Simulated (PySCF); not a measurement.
The vertical singlet excitations below were computed for one of the candidates. The calculation used PySCF 2.14.0, density-fitted response routines, TDDFT CAM-B3LYP/def2-SVPD, vertical, gas phase, core orbitals frozen in the response. Geometries: GFN2-xTB, one conformer each.

```
state  E (eV)  λ (nm)       f
   S1    5.87   211.3  0.0007
   S2    7.65   162.1   0.037
   S3    7.96   155.7   0.059
   S4    8.09   153.3   0.045
   S5    8.14   152.3   0.020
   S6    8.25   150.3   0.127
   S7    8.35   148.5  0.0049
   S8    8.54   145.1   0.038
```

Triplets computed (Tamm–Dancoff): 5.36, 6.30, 7.50 eV.

Orbital energies (eV): HOMO-3 -10.86, HOMO-2 -10.50, HOMO-1 -10.20, HOMO -9.65, LUMO 0.82, LUMO+1 1.05, LUMO+2 1.15.

Question: Which candidate is it? All have the formula C3H10O2Si2.
A. `C[Si]1(C)CO[SiH2]O1`
B. `CC(=O)O[SiH2]C[SiH3]`
C. `C(O[SiH2]O)(=C)C[SiH3]`
D. `COC[SiH2][SiH2]C=O`

Answer: B. Its S1 lies at 5.87 eV; the nearest of the others has S1 at 6.28 eV. S1 is HOMO→LUMO+2 (90%). Löwdin shares by element: HOMO oxygen 74%, carbon 16% or more; LUMO silicon 42%, carbon 14% or more (atoms not listed hold the other 44%). At the same level the other candidates give, for their lowest levels:
- `C[Si]1(C)CO[SiH2]O1`: 7.31 eV (f 0.001); 7.38 eV (f 0.018); 7.38 eV (f 0.005); 7.45 eV (f 0.059); 7.75 eV (f 0.050); T1 6.92 eV; HOMO -9.26, LUMO 0.97 eV
- `C=C(C[SiH3])O[SiH2]O`: 6.28 eV (f 0.036); 6.50 eV (f 0.129); 7.07 eV (f 0.149); 7.46 eV (f 0.058); 7.52 eV (f 0.007); T1 4.33 eV; HOMO -8.16, LUMO 0.75 eV
- `COC[SiH2][SiH2]C=O`: 3.46 eV (f 0.002); 5.93 eV (f 0.037); 6.38 eV (f 0.032); 6.59 eV (f 0.009); 6.73 eV (f 0.089); T1 2.82 eV; HOMO -8.19, LUMO -0.04 eV

Conformer computed: `[CH3:1][C:2](=[O:3])[O:4][SiH2:5][CH2:6][SiH3:7]`: C1–C2–O4–Si5 -178°, C2–O4–Si5–C6 -178°, O4–Si5–C6–Si7 5°.

Time and hardware: 4 timed runs behind this (TDDFT CAM-B3LYP/def2-SVPD; inputs of 17 atoms) needed 62 s to 2.9 min of wall time each, on one thread of various Arm Neoverse and Intel Xeon processors. The hosts were shared with other jobs.
